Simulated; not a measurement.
Values are calculated unless marked as measured or tabulated.
Neutral bismuth, 83 electrons, occupied as [Xe] 4f14 5d10 6p3 5f2 (not the ground configuration).

Level of theory: Dirac Kohn-Sham, LDA (Slater exchange, Perdew-Wang correlation), spin-unpolarised, spherical densities, point nucleus; open shells are shared between the two j in proportion to 2j + 1 (a radial shooting solver on a logarithmic mesh with Libxc functionals).

Energy parts (Ry):
total: -43136.7854
kinetic: 50448.8523
electron-nucleus: -109322.1638
Hartree: 16509.3773
exchange-correlation: -772.8512

Orbitals (lengths in bohr, moments of r in powers of bohr; <r^-3> diverges for s and p1/2; r(max) is where P^2 peaks):
orbital,occ.,eigenvalue (Ry),<r^-3>,<r>,<r^2>,r(max)
1s1/2,2,-6649.175,-,0.01579,0.0003464,0.009658
2s1/2,2,-1194.559,-,0.06579,0.005190,0.05643
2p1/2,2,-1147.949,-,0.05390,0.003645,0.04119
2p3/2,4,-977.5960,24400,0.06294,0.004825,0.04903
3s1/2,2,-289.0841,-,0.1711,0.03363,0.1588
3p1/2,2,-268.0047,-,0.1616,0.03052,0.1478
3p3/2,4,-229.8693,5787,0.1781,0.03684,0.1637
3d3/2,4,-195.2631,1018,0.1545,0.02803,0.1269
3d5/2,6,-187.1739,826.5,0.1595,0.02974,0.1312
4s1/2,2,-67.10190,-,0.3771,0.1607,0.3564
4p1/2,2,-57.94312,-,0.3779,0.1627,0.3537
4p3/2,4,-48.52558,1435,0.4128,0.1937,0.3858
4d3/2,4,-33.61425,230.0,0.4163,0.2002,0.3764
4d5/2,6,-31.85670,182.2,0.4274,0.2108,0.3861
4f5/2,6,-12.48251,40.68,0.4380,0.2291,0.3394
4f7/2,8,-12.07857,38.49,0.4442,0.2355,0.3438
5s1/2,2,-12.62529,-,0.8305,0.7728,0.7707
5p1/2,2,-9.43704,-,0.8835,0.8797,0.8058
5p3/2,4,-7.60287,275.6,0.9731,1.067,0.8825
5d3/2,4,-3.14593,30.47,1.195,1.646,1.014
5d5/2,6,-2.91891,23.54,1.236,1.760,1.045
5f5/2,0.857143,-0.04113,0.02261,9.651,111.0,8.389
5f7/2,1.14286,-0.04097,0.02112,9.688,111.7,8.421
6s1/2,0,-1.93656,-,2.038,4.654,1.816
6p1/2,1,-1.21829,-,2.384,6.410,2.078
6p3/2,2,-1.00307,31.99,2.647,7.897,2.312
6d3/2,0,-0.28217,1.868,4.331,21.68,3.535
6d5/2,0,-0.26824,1.465,4.474,23.13,3.650

The highest occupied level is 5f7/2 at -0.557 eV. The configuration is held as typed, so some empty levels lie below it. The density falls to 0.001 e/bohr^3 at r = 4.53 bohr. Summed over all electrons, <r^2> = 277.1 bohr^2, which gives a Langevin (diamagnetic) susceptibility term of -219 x 10^-6 cm^3/mol.

Run time: the run behind this took 0.2 s of wall time on one thread (processor not recorded).
